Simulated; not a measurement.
Reactions of CH6ClFSi2 (`C[SiH2][SiH](F)Cl`).

Gas-phase electronic energies from the program, PBE0-D4/def2-TZVP geometries. CCSD(T)/CBS adds triple-zeta CCSD(T) − MP2 to the extrapolated MP2 energy (def2 sets, frozen cores). This one scheme is used for every species. DFT in def2-TZVPP. For As, Ga, Ge outer-core shells are correlated without core-valence functions, which leaves a few kJ/mol of doubt a bond. Scalar relativity is left out up to krypton. One conformer a species, not always the lowest.

```csv
reaction,CCSD(T)/CBS(def2) (kJ/mol)
`C[SiH2][SiH](F)Cl` + `N=C=O` → `O=C=N[SiH](F)Cl` + `C[SiH3]`,-109
`C[SiH2][SiH](F)Cl` + `[AsH3]` → `C[SiH2][AsH2]` + `F[SiH2]Cl`,-36
`C[SiH2][SiH](F)Cl` + `[OH][GeH3]` → `C[SiH2][O][GeH3]` + `F[SiH2]Cl`,?
`C[SiH2][SiH](F)Cl` + `OC#C[SiH3]` → `COC#C[SiH3]` + `F[SiH]([SiH3])Cl`,82
`C[SiH2][SiH](F)Cl` + `N#CC(F)(F)F` → `N#C[SiH](F)Cl` + `C[SiH2]C(F)(F)F`,-80
`C[SiH2][SiH](F)Cl` + H₂ → `F[SiH2]Cl` + `C[SiH3]`,-24
`C[SiH2][SiH](F)Cl` + `[GaH2][CH]1BO1` → `F[Si@H](Cl)[C@H]1BO1` + `C[SiH2][GaH2]`,?
`C[SiH2][SiH](F)Cl` + `S[SiH2]Cl` → `F[SiH](Cl)S[SiH2]Cl` + `C[SiH3]`,?
`C[SiH2][SiH](F)Cl` + `OC(F)(F)F` → `C[SiH2]OC(F)(F)F` + `F[SiH2]Cl`,-101
`C[SiH2][SiH](F)Cl` + `BN` → `BN[SiH2]C` + `F[SiH2]Cl`,-49
```

(1) Fill in the missing values. (An estimate is asked.)

Largest T1 diagnostic: 0.018, for `N=C=O`.

Answers

(1) The program gave: `C[SiH2][SiH](F)Cl` + `[OH][GeH3]` → `C[SiH2][O][GeH3]` + `F[SiH2]Cl`: -115.1 kJ/mol; `C[SiH2][SiH](F)Cl` + `[GaH2][CH]1BO1` → `F[Si@H](Cl)[C@H]1BO1` + `C[SiH2][GaH2]`: -24.2 kJ/mol; `C[SiH2][SiH](F)Cl` + `S[SiH2]Cl` → `F[SiH](Cl)S[SiH2]Cl` + `C[SiH3]`: -71.0 kJ/mol.

Wall-clock times of runs on species here (2 to 12 atoms): PBE0-D4/def2-TZVPP single point (25 runs), 0.05 to 9.5 s each on 2 to 4 threads, plus one NVIDIA H100 GPU for 2 of the runs; PBE0-D4/def2-TZVP vibrational analysis (21 runs), 0.15 s to 3.8 min each on 2 to 4 threads. They ran on various AMD EPYC, Arm Neoverse and Intel Xeon processors (where recorded). Some hosts and some GPUs were shared, and the program was a development build.
